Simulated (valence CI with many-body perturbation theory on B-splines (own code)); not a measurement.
The numbers below are computed, except where a source is named.
Bh⁷⁶⁺: input, log and results

Method: configuration interaction combined with many-body perturbation theory (CI+MBPT): three valence electrons over a frozen Dirac-Fock core [Ar] 3d10, radial functions for each j: 6 s, 6 p, 5 d, 3 f, 1 g, with the one-electron correlation potential Σ1 (screened to all orders), the two-electron term Σ2, the three-electron term Σ3, Breit, model QED; selected single and double excitations, second order for the rest, scaled by the run's own slope (own B-spline code, finite nucleus).

Command, and the settings that its task file holds:

```sh
python run_cv.py task.json out
```

```
atom Bh  Z=107  mass_number=270  rms_radius_fm=5.9733
core [Ar] 3d10
valence 4s2 4p1
avg = 1
basis = S
breit = 1
cap = 10000
capref = 1200
cscale = 1
de = 0.0
dress = 0
eps = 2e-08
extrap = 1
h = 1.1
hh = 1
l2 = 3
lcore = 6
maxit = 60
n2 = 5
natural = 1
nlev = 21
nno = [3, 3, 3, 2, 1]
nroot = 26
nsp = [3, 3, 2, 1, 0]
pt2 = 1
qed = 1
rpa = 1
s1 = 1
s2 = 1
s3 = 1
screen = 1
tol = 2e-05
whole = 1
```

It took 16 s on 1 thread of Arm Neoverse V1, on a shared host.

Log. The first blocks belong to the next ion, which gives the ionisation energy. Fields: 2J, parity (1 odd), roots, reference size, generating configurations, candidates as configurations/state functions, variational space P, stored matrix elements, Davidson steps; e2 is the range of second-order energies in hartree. The first line gives the box (bohr), its intervals, the orbitals and the steps of their self-consistent field. Window is the range of levels sought, series limit the energy at which the first omitted orbital would enter, core excitation an estimate of the first excitation out of the core, left out the lowest levels not solved, and shifts from estimates the range by which levels moved from their first estimate, all in cm⁻¹.

```
rmax 1.5 intervals 29 orbitals 36 references ['4s2 4p', '4s2 4d', '4s 4p2', '4s2 4f', '4s 4p 4d'] scf 2 t 0.6
2J=0 par=0 roots 2 ref 15 generators 2 cand 92/92 P 105/105 nnz 0 it 0
2J=0 par=0 roots 2 ref 15 generators 4 cand 2/2 P 106/106 nnz 0 it 0
   second order: generators 4 cand 1/1 e2 -0.00000 -0.00000
reference levels 489, estimated 63, window 12520782 1/cm; series limit 27331335, core excitation 30468358
2J=1 par=1 roots 3 ref 36 generators 6 cand 315/469 P 876/1309 nnz 0 it 3
2J=1 par=1 roots 3 ref 36 generators 8 cand 494/738 P 941/1399 nnz 0 it 4
   second order: generators 12 cand 584/883 e2 -0.00000 -0.00000
2J=1 par=0 roots 3 ref 36 generators 4 cand 297/443 P 865/1271 nnz 0 it 0
2J=1 par=0 roots 3 ref 36 generators 7 cand 299/444 P 929/1358 nnz 0 it 4
   second order: generators 10 cand 405/622 e2 -0.00000 -0.00000
2J=3 par=1 roots 6 ref 57 generators 7 cand 306/682 P 1148/2361 nnz 0 it 4
2J=3 par=1 roots 6 ref 57 generators 12 cand 683/1524 P 1229/2546 nnz 1.1e+06 it 4
   second order: generators 17 cand 602/1339 e2 -0.00000 -0.00000
2J=3 par=0 roots 5 ref 54 generators 6 cand 370/800 P 1101/2286 nnz 0 it 4
2J=3 par=0 roots 5 ref 54 generators 10 cand 515/1133 P 1166/2433 nnz 0 it 4
   second order: generators 16 cand 845/1855 e2 -0.00000 -0.00000
2J=5 par=0 roots 5 ref 56 generators 7 cand 692/1907 P 1247/2810 nnz 1.2e+06 it 4
2J=5 par=0 roots 5 ref 56 generators 13 cand 609/1630 P 1314/2996 nnz 1.4e+06 it 4
   second order: generators 17 cand 542/1444 e2 -0.00000 -0.00000
2J=5 par=1 roots 5 ref 54 generators 6 cand 551/1436 P 1161/2622 nnz 1.1e+06 it 3
2J=5 par=1 roots 5 ref 54 generators 11 cand 695/1796 P 1224/2787 nnz 1.2e+06 it 4
   second order: generators 18 cand 842/2197 e2 -0.00000 -0.00000
2J=7 par=1 roots 3 ref 44 generators 4 cand 625/1649 P 896/1926 nnz 0 it 3
2J=7 par=1 roots 3 ref 44 generators 8 cand 560/1481 P 956/2074 nnz 0 it 4
   second order: generators 16 cand 939/2512 e2 -0.00000 -0.00000
2J=7 par=0 roots 1 ref 43 generators 3 cand 636/1678 P 852/1906 nnz 0 it 3
2J=7 par=0 roots 1 ref 43 generators 5 cand 584/1489 P 884/1986 nnz 0 it 4
   second order: generators 7 cand 781/2014 e2 -0.00000 -0.00000
2J=9 par=0 roots 1 ref 31 generators 1 cand 224/546 P 428/930 nnz 0 it 0
2J=9 par=0 roots 1 ref 31 generators 5 cand 742/1627 P 565/1184 nnz 0 it 0
   second order: generators 8 cand 1030/2485 e2 -0.00001 -0.00001
left out: unestimated 18243447, estimated 13344294, shifts from estimates -1 to 1
operators 1.2
```

The Davidson iterations converged. The settings are bad on purpose, so the numbers may not be properties of the ion.

No measured spectrum was set against this ion. As an estimate, large intervals hold to a few tenths of a per cent, small ones and those within an open d or f shell to about a per cent.

* Valence energy: -769.8127 hartree
* Ionisation energy: 6760.1 eV (NIST: 6760 ± 110 eV (theoretical))
* Reference configurations for the orbitals: 4s2 4p, 4s2 4d, 4s 4p2, 4s2 4f, 4s 4p 4d
* Radial orbitals: 36
* Box radius: 1.488 bohr
* Largest variational space: 2996
* Lowest levels: (4s^2 4p1/2) J=1/2 0.0, (4s 4p1/2^2) J=1/2 194.9, (4s^2 4p3/2) J=3/2 737.4, (4s 4p1/2 4p3/2) J=3/2 [a] 907.3, (4s 4p1/2 4p3/2) J=5/2 922.6, (4s 4p1/2 4p3/2) J=3/2 [b] 941.3, (4s 4p1/2 4p3/2) J=1/2 944.3, (4s^2 4d3/2) J=3/2 1025.3, (4p1/2^2 4p3/2) J=3/2 1135.2, (4s^2 4d5/2) J=5/2 1160.1, (4s 4p1/2 4d3/2) J=3/2 [a] 1180.4, (4s 4p1/2 4d3/2) J=5/2 1195.3, (4s 4p1/2 4d3/2) J=1/2 1217.2, (4s 4p1/2 4d3/2) J=3/2 [b] 1222.0 eV

Levels are named by their leading jj configuration (3d3/2^4 stands for four electrons in 3d with j = 3/2), which in mixed levels can hold well under half, so a name can repeat and another be missing. Letters in brackets count levels of one name in rising energy.
